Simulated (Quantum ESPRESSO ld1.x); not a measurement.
Results of a calculation; reference values are marked as such.
Question: The aim is the nobelium ion No3+ in [Rn] 5f13. This ld1.x (Quantum ESPRESSO 7.5) run was made with `OMP_NUM_THREADS=1 ld1.x < ld1.in > ld1.out`. Can the result be used? Name any fault.

```
 &input
    zed=102.0,
    iswitch=1,
    rel=4,
    dft='PW',
    config='[Rn] 5f13',
    prefix='ld1',
    max_out_wfc=37,
    file_charge='ld1.rho',
 /
```

Output (excerpt):

```
     Program LD1 v.7.5 starts

 %%%%%%%%%%%%%%%%%%%%%%%%%%%%%%%%%%%%%%%%%%%%%%%%%%%%%%%%%%%%%%%%%%%%%%%%%%%%%%
     Error in routine ld1_readin (1):
     wrong rel
 %%%%%%%%%%%%%%%%%%%%%%%%%%%%%%%%%%%%%%%%%%%%%%%%%%%%%%%%%%%%%%%%%%%%%%%%%%%%%%

     stopping ...
```

Answer: No (refused). The line at issue: rel=4. The program stops in ld1_readin with "wrong rel": rel takes 0, 1 or 2. The sound input gives -32781.2583 hartree.
